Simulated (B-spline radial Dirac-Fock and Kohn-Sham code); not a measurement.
# Levels of muonic ⁸⁵Rb

Nucleus: ⁸⁵Rb, uniformly charged sphere, rms radius 4.2036 fm (measured, Angeli and Marinova 2013).

Level of theory: the Dirac equation of a negative muon with reduced mass in the field of a spherical finite nucleus, with the Uehling potential to all orders; nuclear polarisation, deformation, hyperfine structure, self-energy, higher-order vacuum polarisation, relativistic recoil and electron screening are left out; a B-spline atomic structure program.

```tsv
level	binding (keV)	point nucleus, no QED (keV)	vacuum polarisation (keV)	⟨r⟩ (fm)
1s1/2	3209	3919	22.295	12.4
2s1/2	886.6	984.3	4.198	45.0
2p1/2	984.7	984.3	4.824	33.6
2p3/2	968.9	966.0	4.579	34.3
3s1/2	405.8	435.4	1.356	98.4
3p1/2	435.3	435.4	1.460	84.8
3p3/2	430.8	430.0	1.398	85.8
3d3/2	431.1	430.0	1.143	71.9
3d5/2	429.3	428.2	1.124	72.3
4d3/2	242.2	241.8	0.456	144.1
4d5/2	241.5	241.0	0.449	144.6
4f5/2	241.4	241.0	0.351	123.9
4f7/2	241.0	240.7	0.349	124.2
5f5/2	154.4	154.3	0.165	217.1
5f7/2	154.2	154.1	0.164	217.5
5g7/2	154.2	154.1	0.121	189.8
5g9/2	154.1	154.0	0.121	190.0
6g7/2	107.1	107.0	0.064	303.8
6g9/2	107.0	106.9	0.064	304.1
6h9/2	107.0	106.9	0.044	269.5
6h11/2	106.9	106.9	0.044	269.7
```

Problem. By how much does the finite nuclear size lower the 1s binding energy?

Solution. By 732.2 keV, 18.68 % of the point-nucleus value (point value plus vacuum polarisation less the binding energy). The 1s orbit has ⟨r⟩ = 12.4 fm.

Values without a named source are computed, but for edge energies of neutral atoms, which are taken from tables.
